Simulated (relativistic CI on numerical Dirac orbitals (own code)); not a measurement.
Computed by Dirac-Coulomb-Breit CI, orbitals from a KLI potential per configuration, QED by a radiative potential, unscaled Slater integrals (own radial code, finite nucleus).

Configuration list (outside the closed core [Ne]): 3s2 3p6 3d3, 3s2 3p5 3d4, 3s 3p6 3d4, 3s2 3p6 3d2 4s, 3s2 3p6 3d2 4p, 3s2 3p6 3d2 4d, 3s2 3p5 3d3 4s, 3s2 3p6 3d2 4f, 3s2 3p5 3d3 4p, 3s2 3p6 3d 4s 4p, 3s 3p6 3d3 4s, 3s2 3p6 3d2 5s, 3s2 3p6 3d2 5p, 3s 3p6 3d3 4p, 3s2 3p6 3d 4p 4d, 3s2 3p6 3d2 5d, 3p6 3d4 4p, 3s2 3p6 3d2 5f, 3s2 3p6 3d2 6p, 3s2 3p6 3d2 6f, 3p6 3d5, 3p5 3d6, 3p5 3d5 4s, 3s2 3p6 3d 4s2, 3s2 3p6 4s2 4p, 3s2 3p6 4s2 4d, 3s2 3p6 3d 4s 4d, 3s2 3p6 4s 4p 4d, 3s2 3p6 4s 4d2, 3s2 3p5 3d 4s2 4d, 3s2 3p6 3d 4p2, 3s2 3p6 4s 4p2, 3s2 3p6 4p3, 3s2 3p6 4p2 4d, 3s2 3p5 3d 4s 4p2, 3p6 3d4 4s, 3p5 3d4 4s2, 3s 3p6 3d2 4s2, 3s 3p6 3d 4s2 4p, 3s 3p6 3d 4s2 4d. Double excitations out of closed p, d and f shells are left out; levels of such configurations are missing from the list, as are those of other unlisted configurations, and high levels can miss mixing partners. These lack a partner that the ground configuration has and come out too high: 3s2 3p5 3d3 4p.

At this charge energies of transitions that change n are usually good to better than 1 %, and those within a shell (Δn = 0) to a few per cent.

Outline of the computed level scheme of Fm LXXX. Lowest level of each configuration: 3s2 3p6 3d3 2D_3/2 at 0.00 eV; 3s2 3p5 3d4 2P°_3/2 at 433.04 eV.

Some strong electric-dipole decays among the lowest 45 levels: 3s2 3p5 3d4 2D°_3/2 → 3s2 3p6 3d3 2D_3/2 (6.0e+12 s⁻¹); 3s2 3p5 3d4 2F°_5/2 → 3s2 3p6 3d3 2D_3/2 (5.4e+12 s⁻¹); 3s2 3p5 3d4 4D°_1/2 → 3s2 3p6 3d3 2D_3/2 (4.8e+12 s⁻¹); 3s2 3p5 3d4 4F°_7/2 → 3s2 3p6 3d3 4F_5/2 (1.1e+11 s⁻¹); 3s2 3p5 3d4 4F°_3/2 → 3s2 3p6 3d3 4P_3/2 (5.3e+10 s⁻¹); 3s2 3p5 3d4 4F°_3/2 → 3s2 3p6 3d3 4P_1/2 (4.6e+10 s⁻¹); 3s2 3p5 3d4 6D°_7/2 → 3s2 3p6 3d3 4F_5/2 (4.4e+10 s⁻¹); 3s2 3p5 3d4 2P°_3/2 → 3s2 3p6 3d3 2D_3/2 (3.7e+10 s⁻¹).

LS names give the leading component of a level, which can be under half, so a name can repeat, a term be missing and a line seem to break the LS rules.

Time and hardware: the calculation behind this needed 4.4 s (wall time) on one thread of Arm Neoverse V1. The host was shared, so the time is rough.
